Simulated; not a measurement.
Polarisability of neutral polonium, [Hg] 6p4, at imaginary frequency. All-electron calculation, scalar-relativistic Kohn-Sham, LDA (Slater exchange, VWN5 correlation), spin-polarised, spherical densities, finite nucleus; open shells are filled with parallel spins first (spin-orbit coupling, left out, can overturn this in heavy ions); Fermi nuclear charge, rms radius 5.5628 fm. Program: a radial shooting solver on a logarithmic mesh with Libxc functionals. Response by self-consistent Sternheimer equations with the Hartree and adiabatic LDA kernel, the relativistic mass of each level held fixed and spin-orbit coupling left out.

| w (hartree) | alpha1(iw) (bohr^3) |
|---|---|
| 0.00266 | 48.32 |
| 0.0143 | 48.20 |
| 0.0360 | 47.54 |
| 0.0697 | 45.58 |
| 0.118 | 41.47 |
| 0.186 | 35.01 |
| 0.280 | 27.14 |
| 0.413 | 19.35 |
| 0.605 | 12.83 |
| 0.892 | 8.022 |
| 1.35 | 4.772 |
| 2.12 | 2.651 |
| 3.59 | 1.277 |
| 6.94 | 0.4679 |
| 17.5 | 0.1087 |

Static values: alpha1 = 48.32 bohr^3 (7.161 angstrom^3; uncoupled 75.86). Recommended static value: 44 bohr^3 (Schwerdtfeger and Nagle, 2023 table).

The run behind this took 2.2 s of wall time on one thread (processor not recorded).
